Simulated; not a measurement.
`BN=CC`. Total charge 0; spin multiplicity 1. Geometry: relaxed with PBE0-D4/def2-TZVP.

```xyz
10

B     1.784   -0.480    0.980
N     0.700    0.132    0.455
C    -0.302    0.680   -0.035
C    -1.352   -0.028   -0.828
H     2.785   -0.549    0.324
H     1.714   -0.934    2.087
H    -0.448    1.757    0.111
H    -1.426    0.413   -1.827
H    -1.125   -1.089   -0.916
H    -2.329    0.099   -0.352
```

Task: What is the dipole moment at ωB97M-V/def2-TZVPP? (Best estimate.)

Result: the program gave: 2.79 D, with components (-2.33, 0.92, -1.22) D in this frame, pointing from negative to positive charge.

Task: And with PBE, r2SCAN, B3LYP? (Estimate.)

Result: The calculation gave: PBE 2.72 D, r2SCAN 2.72 D, B3LYP 2.72 D.

Task: Give the Mulliken charges with ωB97M-V, r2SCAN, B3LYP in def2-TZVPP. (Estimate.)

Result: Computed: 
| atom | ωB97M-V | r2SCAN | B3LYP |
| --- | --- | --- | --- |
| B1 | -0.26 | -0.16 | -0.22 |
| N2 | -0.03 | -0.01 | 0.04 |
| C3 | 0.02 | 0.03 | -0.02 |
| C4 | -0.24 | -0.07 | -0.18 |
| H5 | 0.04 | -0.02 | 0.01 |
| H6 | 0.04 | -0.02 | 0.01 |
| H7 | 0.11 | 0.07 | 0.10 |
| H8 | 0.11 | 0.05 | 0.09 |
| H9 | 0.10 | 0.06 | 0.10 |
| H10 | 0.11 | 0.05 | 0.09 |

B3LYP here is the variant with VWN-RPA as its local correlation; programs differ in this.

Wall times of runs on this molecule (10 atoms): PBE0-D4/def2-TZVPP single point, 2 s; B97M-V/def2-TZVPP single point, 7.5 s; wB97M-V/def2-TZVPP single point, 9 s; PBE0-D4/def2-TZVP relaxation, 18 s; PBE0-D4/def2-TZVP vibrational analysis, 1.7 min. They ran on 2 threads of Arm Neoverse V2. The hosts were shared with other jobs. The program was a development build.
